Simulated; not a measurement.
Values are calculated unless marked as measured or tabulated.
Mt, 109 electrons, occupied as [Rn] 5f14 6d7 7s2 (a chosen configuration; the ground configuration is not known).

Code: a radial shooting solver on a logarithmic mesh with Libxc functionals. Model: scalar-relativistic Kohn-Sham, B86b exchange with PBE correlation, spin-polarised, spherical densities, finite nucleus; open shells are filled with parallel spins first (spin-orbit coupling, left out, can overturn this in heavy ions); Fermi nuclear charge, rms radius 6.02 fm (estimated from 0.836 A^(1/3) + 0.57 fm).

Energy parts (eV):
part                       energy
total                 -1186192.56
kinetic                1534244.06
electron-nucleus      -3129293.79
Hartree                 426546.72
exchange-correlation    -17689.55

Orbitals (lengths in bohr, moments of r in powers of bohr; r(90%) holds 90 % of the orbital's charge):
orbital,occ.,eigenvalue (eV),r(90%),<r^2>
1s down,1,-178482.7,0.0196,0.0001548
1s up,1,-178482.7,0.0196,0.0001548
2s up,1,-35845.47,0.0685,0.002259
2s down,1,-35845.39,0.0685,0.002259
2p up,3,-27455.40,0.0708,0.002286
2p down,3,-27455.32,0.0708,0.002286
3s up,1,-9527.969,0.166,0.01464
3s down,1,-9527.940,0.166,0.01464
3p up,3,-7279.720,0.182,0.01721
3p down,3,-7279.690,0.182,0.01721
3d up,5,-5832.241,0.173,0.01464
3d down,5,-5832.183,0.173,0.01464
4s up,1,-2673.307,0.344,0.06554
4s down,1,-2673.239,0.344,0.06554
4p up,3,-1944.881,0.386,0.08170
4p down,3,-1944.821,0.386,0.08169
4d up,5,-1393.591,0.408,0.08811
4d down,5,-1393.519,0.408,0.08811
4f up,7,-869.9900,0.402,0.08038
4f down,7,-869.9210,0.402,0.08038
5s up,1,-669.0079,0.673,0.2561
5s down,1,-668.8402,0.673,0.2561
5p up,3,-428.9382,0.780,0.3404
5p down,3,-428.7943,0.780,0.3404
5d up,5,-231.2523,0.902,0.4427
5d down,5,-231.1148,0.901,0.4424
6s up,1,-112.2219,1.41,1.116
6s down,1,-111.5509,1.41,1.109
6p up,3,-51.1435,1.81,1.787
5f up,7,-50.0715,1.18,0.7072
6p down,3,-49.8542,1.80,1.771
5f down,7,-49.7623,1.18,0.7011
7s up,1,-8.6186,3.90,8.007
7s down,1,-7.4218,4.06,8.582
6d up,5,-6.5855,3.04,4.564
6d down,2,-5.0029,3.17,4.888

The highest occupied level is 6d down at -5.003 eV. The electron density at the nucleus is 3.076e+07 e/bohr^3 (large components only). Spin moment in Bohr magnetons: 3. The density falls to 0.001 e/bohr^3 at r = 4.53 bohr. The spin density at the nucleus is 5.8 e/bohr^3 (1s -0.2, 2s -6.4, 3s 2.4, 4s 4.2, 5s 0.4, 6s -95.9, 7s 101.3).

Run time: the run behind this needed 0.28 s of wall time on one thread (processor not recorded).
